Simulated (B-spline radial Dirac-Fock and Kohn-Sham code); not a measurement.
**Scattering functions of Pa⁴⁸⁺**

System: Pa⁴⁸⁺ in the configuration [Kr] 4d7.

The computed values come from a radial B-spline solver: configuration-average Dirac-Fock orbitals. f₀ is the Fourier transform of the spherical electron density, S the Waller-Hartree incoherent function, and s = sin θ/λ.

```csv
s (Å⁻¹),f₀,S
0,43.000,0.000
0.05,42.960,0.034
0.1,42.841,0.135
0.15,42.643,0.301
0.2,42.369,0.531
0.25,42.020,0.821
0.3,41.601,1.167
0.35,41.114,1.564
0.4,40.564,2.008
0.45,39.955,2.493
0.5,39.293,3.014
0.6,37.830,4.139
0.7,36.220,5.342
0.8,34.510,6.583
0.9,32.746,7.831
1,30.970,9.065
1.1,29.220,10.268
1.2,27.529,11.432
1.4,24.417,13.634
1.6,21.754,15.673
1.8,19.564,17.557
2,17.800,19.292
2.5,14.678,22.954
3,12.412,25.756
3.5,10.415,27.972
4,8.663,29.819
5,6.243,32.763
6,5.057,34.961
```

f₀ starts at the number of electrons, 43, and has fallen to half at s ≈ 1.62 Å⁻¹. The sum of ⟨r²⟩ over the electrons is 2.167 bohr².
